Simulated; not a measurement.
One change: `BC(C)[SiH3]` becomes `B[CH]([SiH3])[ZnH]`.

PBE0-D4/def2-TZVP geometries, multiplicity 1.

Scalar relativity is left out up to krypton.

| property | `BC(C)[SiH3]` |
| --- | --- |
| size of the dipole moment (B3LYP/def2-TZVPP) / D | 1.02 |
| size of the dipole moment (ωB97M-V/def2-TZVPP) / D | 1.01 |
| HOMO–LUMO gap (PBE0/def2-TZVPP) / eV | 7.02 |
| HOMO–LUMO gap (PBE/def2-TZVPP) / eV | 4.85 |
| HOMO energy (PBE/def2-TZVPP) / eV | -7.15 |
| LUMO energy (PBE/def2-TZVPP) / eV | -2.30 |

Q: Give the same properties after the change, and the shifts. (An estimate is asked.)

A: Computed: 
| property | `B[CH]([SiH3])[ZnH]` | shift |
| --- | --- | --- |
| size of the dipole moment (B3LYP/def2-TZVPP) / D | 1.24 | 0.22 |
| size of the dipole moment (ωB97M-V/def2-TZVPP) / D | 1.26 | 0.25 |
| HOMO–LUMO gap (PBE0/def2-TZVPP) / eV | 6.31 | -0.71 |
| HOMO–LUMO gap (PBE/def2-TZVPP) / eV | 4.37 | -0.48 |
| HOMO energy (PBE/def2-TZVPP) / eV | -6.88 | 0.27 |
| LUMO energy (PBE/def2-TZVPP) / eV | -2.51 | -0.21 |

With PBE0 the HOMO rises by 0.39 eV and the LUMO falls by 0.32 eV, so the gap narrows by about 0.71 eV. PBE moves the HOMO by 0.27 eV and ωB97M-V by 0.48 eV. Dipoles are sizes alone; their direction can turn.

Positive LUMOs are unbound, so they and the gaps depend on the basis.

B3LYP here is the variant with VWN-RPA as its local correlation; programs differ in this.

Wall times of runs on species here (11 to 13 atoms): PBE0-D4/def2-TZVPP single point (2 runs), 2 to 3.4 s each; B97M-V/def2-TZVPP single point, 4.8 s; wB97M-V/def2-TZVPP single point (2 runs), 6.5 to 12 s each; PBE0-D4/def2-TZVP relaxation (2 runs), 39 to 40 s each; PBE0-D4/def2-TZVP vibrational analysis, 1.8 min. They ran on 4 threads of Arm Neoverse V2 or Intel Xeon Platinum 8581C. The hosts were shared with other jobs. The program was a development build.
